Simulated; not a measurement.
All-electron atom: Lr3+ in [Rn] 5f14.

All-electron calculation, non-relativistic Kohn-Sham, exchange-only PBE, spin-polarised, spherical densities, point nucleus; relativity is left out, which matters for an element this heavy. Program: a radial shooting solver on a logarithmic mesh with Libxc functionals.

Energy parts (eV):
| part | energy |
|---|---|
| total | -913078.59 |
| kinetic | 913078.59 |
| electron-nucleus | -2165074.61 |
| Hartree | 353004.51 |
| exchange | -14087.09 |

Orbitals (lengths in bohr, moments of r in powers of bohr; r(max) is where P^2 peaks):
orbital  occ.  eigenvalue (eV)    r(max)
1s          2        -127033.5  0.009745
2s          2        -22555.13   0.05256
2p          6        -21906.91   0.04062
3s          2        -5907.158    0.1411
3p          6        -5581.815    0.1318
3d         10        -4973.765    0.1022
4s          2        -1589.256    0.3032
4p          6        -1432.925    0.2989
4d         10        -1139.771    0.2850
4f         14        -728.6242    0.2365
5s          2        -366.1684    0.6052
5p          6        -301.2565    0.6181
5d         10        -185.2612    0.6484
5f         14         -45.6542    0.7354
6s          2         -67.5196     1.298
6p          6         -49.4775     1.415

The highest occupied level is 5f at -45.654 eV. Virial ratio -V/T = 2.00000.

Timing: the run behind this took 0.35 s (wall time) on one thread (processor not recorded).
